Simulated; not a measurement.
Molecular dynamics of C₂H₇NSi₂

The input (input.yaml):

```yaml
crystal:
  periodic: [false, false, false]
  atoms:
    - { symbol: "N", position_ang: [-1.752648, 1.338735, 1.079777] }
    - { symbol: C, position_ang: [-0.926274, 0.216158, 0.784186] }
    - { symbol: C, position_ang: [-1.05081, -1.056582, 0.506184] }
    - { symbol: Si, position_ang: [0.634867, -0.524662, 0.343947] }
    - { symbol: Si, position_ang: [1.668177, -0.17357, -1.618487] }
    - { symbol: H, position_ang: [-2.635744, 1.04198, 1.520029] }
    - { symbol: H, position_ang: [-1.284061, 1.984737, 1.72999] }
    - { symbol: H, position_ang: [-1.832544, -1.792772, 0.447938] }
    - { symbol: H, position_ang: [1.532817, -0.800917, 1.418294] }
    - { symbol: H, position_ang: [2.567846, 0.925796, -1.525433] }
    - { symbol: H, position_ang: [2.423505, -1.318749, -1.999337] }
    - { symbol: H, position_ang: [0.731969, 0.104546, -2.653088] }
basis:
  gaussian: { orbitals: STO-3G }
hamiltonian:
  xc: hf
md:
  timestep: 0.25
  n_steps: 266
  ensemble: nvt_langevin
  temperature: 200.0
  initial_velocities: maxwell_boltzmann
  seed: 119290
  friction: 0.001
  temperature_schedule:
    - { n_steps: 66, end_temperature: 200.0 }
    - { n_steps: 200, end_temperature: 10.0 }
scf:
  lower_state_search: "off"
```

Command:

```bash
$ dft run input.yaml --threads 1 --pin off --max-ram 2048MiB --backend cpu --events-out ev --progress --plain --runs-dir out
```

It starts from a relaxed structure.

Output, in part (one step line in 9, the closing report, with atoms numbered from 0):

```
md step     0: t =     0.00 fs  T =   183.3 K (target 200.0 K)  F+E_penalty+E_count = -19149.69614927 eV  E_kin = 0.284372 eV  (26 SCF iters)
md step     9: t =     2.25 fs  T =   129.5 K (target 200.0 K)  F+E_penalty+E_count = -19149.60442963 eV  E_kin = 0.200879 eV  (22 SCF iters)
md step    18: t =     4.50 fs  T =   128.3 K (target 200.0 K)  F+E_penalty+E_count = -19149.58957134 eV  E_kin = 0.198946 eV  (22 SCF iters)
md step    27: t =     6.75 fs  T =   101.8 K (target 200.0 K)  F+E_penalty+E_count = -19149.55377908 eV  E_kin = 0.157978 eV  (22 SCF iters)
md step    36: t =     9.00 fs  T =   103.4 K (target 200.0 K)  F+E_penalty+E_count = -19149.55593322 eV  E_kin = 0.160441 eV  (22 SCF iters)
md step    45: t =    11.25 fs  T =   130.7 K (target 200.0 K)  F+E_penalty+E_count = -19149.60508658 eV  E_kin = 0.202716 eV  (22 SCF iters)
md step    54: t =    13.50 fs  T =   122.0 K (target 200.0 K)  F+E_penalty+E_count = -19149.59018894 eV  E_kin = 0.189285 eV  (22 SCF iters)
md step    63: t =    15.75 fs  T =   119.2 K (target 200.0 K)  F+E_penalty+E_count = -19149.58348827 eV  E_kin = 0.184928 eV  (22 SCF iters)
md step    72: t =    18.00 fs  T =   130.2 K (target 194.8 K)  F+E_penalty+E_count = -19149.59377352 eV  E_kin = 0.201898 eV  (22 SCF iters)
md step    81: t =    20.25 fs  T =    98.7 K (target 186.2 K)  F+E_penalty+E_count = -19149.54810652 eV  E_kin = 0.153170 eV  (22 SCF iters)
md step    90: t =    22.50 fs  T =   130.9 K (target 177.7 K)  F+E_penalty+E_count = -19149.60346614 eV  E_kin = 0.202969 eV  (22 SCF iters)
md step    99: t =    24.75 fs  T =   125.9 K (target 169.1 K)  F+E_penalty+E_count = -19149.59800887 eV  E_kin = 0.195275 eV  (22 SCF iters)
md step   108: t =    27.00 fs  T =   123.6 K (target 160.6 K)  F+E_penalty+E_count = -19149.59147529 eV  E_kin = 0.191766 eV  (22 SCF iters)
md step   117: t =    29.25 fs  T =   127.6 K (target 152.0 K)  F+E_penalty+E_count = -19149.60386683 eV  E_kin = 0.197917 eV  (22 SCF iters)
md step   126: t =    31.50 fs  T =    93.7 K (target 143.5 K)  F+E_penalty+E_count = -19149.56069509 eV  E_kin = 0.145363 eV  (22 SCF iters)
md step   135: t =    33.75 fs  T =   101.6 K (target 134.9 K)  F+E_penalty+E_count = -19149.57498534 eV  E_kin = 0.157519 eV  (22 SCF iters)
md step   144: t =    36.00 fs  T =    97.1 K (target 126.4 K)  F+E_penalty+E_count = -19149.56676114 eV  E_kin = 0.150609 eV  (22 SCF iters)
md step   153: t =    38.25 fs  T =    86.4 K (target 117.8 K)  F+E_penalty+E_count = -19149.54828348 eV  E_kin = 0.133955 eV  (22 SCF iters)
md step   162: t =    40.50 fs  T =   122.6 K (target 109.3 K)  F+E_penalty+E_count = -19149.60110635 eV  E_kin = 0.190141 eV  (22 SCF iters)
md step   171: t =    42.75 fs  T =    88.1 K (target 100.7 K)  F+E_penalty+E_count = -19149.55157698 eV  E_kin = 0.136610 eV  (22 SCF iters)
md step   180: t =    45.00 fs  T =   108.1 K (target 92.2 K)  F+E_penalty+E_count = -19149.57366165 eV  E_kin = 0.167651 eV  (22 SCF iters)
md step   189: t =    47.25 fs  T =   103.5 K (target 83.6 K)  F+E_penalty+E_count = -19149.56750744 eV  E_kin = 0.160490 eV  (22 SCF iters)
md step   198: t =    49.50 fs  T =    99.0 K (target 75.1 K)  F+E_penalty+E_count = -19149.56272875 eV  E_kin = 0.153515 eV  (22 SCF iters)
md step   207: t =    51.75 fs  T =   120.8 K (target 66.5 K)  F+E_penalty+E_count = -19149.60240068 eV  E_kin = 0.187434 eV  (22 SCF iters)
md step   216: t =    54.00 fs  T =   110.3 K (target 58.0 K)  F+E_penalty+E_count = -19149.58400175 eV  E_kin = 0.171055 eV  (22 SCF iters)
md step   225: t =    56.25 fs  T =    96.6 K (target 49.4 K)  F+E_penalty+E_count = -19149.56455637 eV  E_kin = 0.149791 eV  (22 SCF iters)
md step   234: t =    58.50 fs  T =    90.1 K (target 40.9 K)  F+E_penalty+E_count = -19149.55354516 eV  E_kin = 0.139778 eV  (22 SCF iters)
md step   243: t =    60.75 fs  T =    48.4 K (target 32.3 K)  F+E_penalty+E_count = -19149.49224602 eV  E_kin = 0.075096 eV  (22 SCF iters)
md step   252: t =    63.00 fs  T =    94.9 K (target 23.8 K)  F+E_penalty+E_count = -19149.56673328 eV  E_kin = 0.147227 eV  (22 SCF iters)
md step   261: t =    65.25 fs  T =    97.4 K (target 15.2 K)  F+E_penalty+E_count = -19149.57077220 eV  E_kin = 0.151047 eV  (22 SCF iters)
md step   266: t =    66.50 fs  T =   101.9 K (target 10.5 K)  F+E_penalty+E_count = -19149.57737011 eV  E_kin = 0.158067 eV  (22 SCF iters)
Total energy: -19149.57737011 eV, -703.7339883019 hartree
Atom 0 at    -1.789631     1.501098     1.016443 Å, force    -0.636729     0.210216     0.009948 eV/Å
Atom 1 at    -0.980517     0.368220     0.735606 Å, force     0.071004    -0.667726     0.193455 eV/Å
Atom 2 at    -1.117305    -0.929935     0.583128 Å, force     0.179888     0.267264     0.062734 eV/Å
Atom 3 at     0.579237    -0.442200     0.393102 Å, force    -0.494114     0.050658    -0.645286 eV/Å
Atom 4 at     1.728026    -0.492104    -1.558849 Å, force     0.620868     1.462174    -0.394451 eV/Å
Atom 5 at    -2.710492     1.236975     1.427350 Å, force     0.713847     0.093063    -0.223331 eV/Å
Atom 6 at    -1.326617     2.161292     1.658945 Å, force    -0.043947    -0.144995    -0.088205 eV/Å
Atom 7 at    -1.887199    -1.679329     0.640921 Å, force    -0.062874     0.116258    -0.026841 eV/Å
Atom 8 at     1.422627    -0.587990     1.516592 Å, force     0.358587    -0.092659     0.277503 eV/Å
Atom 9 at     2.828178     0.474180    -1.490202 Å, force    -0.905946    -0.680889    -0.036296 eV/Å
Atom 10 at     2.349642    -1.745142    -1.738340 Å, force     0.047435    -0.467438     0.033650 eV/Å
Atom 11 at     0.993663    -0.201633    -2.776220 Å, force     0.151982    -0.145924     0.837119 eV/Å
Dipole moment:     0.065955     0.001945     0.249016 e Å
```

All steps were run. The schedule's set-point averaged 73 K over the second half and the system 98 K, so it lags behind the ramp. A run of 0.067 ps of so small a system gives no equilibrium averages. Limits of this set-up: minimal basis.

The same pairs are bonded in the first frame and the last. Pairs count as bonded within 1.25 times the sum of covalent radii (0.12 Å more for H–H).

Last frame:

```xyz
12
Properties=species:S:1:pos:R:3
N -1.790 1.501 1.016
C -0.981 0.368 0.736
C -1.117 -0.930 0.583
Si 0.579 -0.442 0.393
Si 1.728 -0.492 -1.559
H -2.711 1.237 1.427
H -1.327 2.161 1.659
H -1.887 -1.679 0.641
H 1.423 -0.588 1.517
H 2.828 0.474 -1.490
H 2.350 -1.745 -1.738
H 0.994 -0.202 -2.776
```

The run took 11 min on 1 thread of Intel(R) Xeon(R) Processor @ 2.50GHz (Skylake/Cascade Lake), with other jobs on the host, peak memory 0.096 GiB.
